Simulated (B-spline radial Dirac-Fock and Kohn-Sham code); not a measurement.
X-ray lines that fill the 3d3/2 vacancy in Cf⁴⁺

System: Cf⁴⁺ in the configuration [Rn] 5f8.

Level of theory: independent-particle radiative and Coulomb Auger rates from relativistic LDA hole-state orbitals, with Dirac-Fock energies; an atomic code on a B-spline grid.

| line | multipole | energy (eV) | rate (s⁻¹) | share (%) |
| --- | --- | --- | --- | --- |
| Mζ2 | E1 | 2856.1 | 1.65e+13 | 3.93 |
| M4-N3 | E1 | 3189.3 | 1.32e+12 | 0.314 |
| Mβ | E1 | 3948.1 | 3.73e+14 | 88.5 |
| M4-O2 | E1 | 4144.6 | 4.03e+12 | 0.957 |
| M4-O3 | E1 | 4228.0 | 3.25e+11 | 0.0773 |
| M4-P2 | E1 | 4459.4 | 7.60e+11 | 0.181 |
| M4-O6 | E1 | 4486.9 | 2.52e+13 | 5.99 |

The listed lines hold 99.9 % of the radiative rate. The radiative width is 0.277 eV in the length form and 0.279 eV in the velocity form; the two differ because the transition energies are not eigenvalue differences of the potential that gave the orbitals.

Values without a named source are computed, but for edge energies of neutral atoms, which are taken from tables.
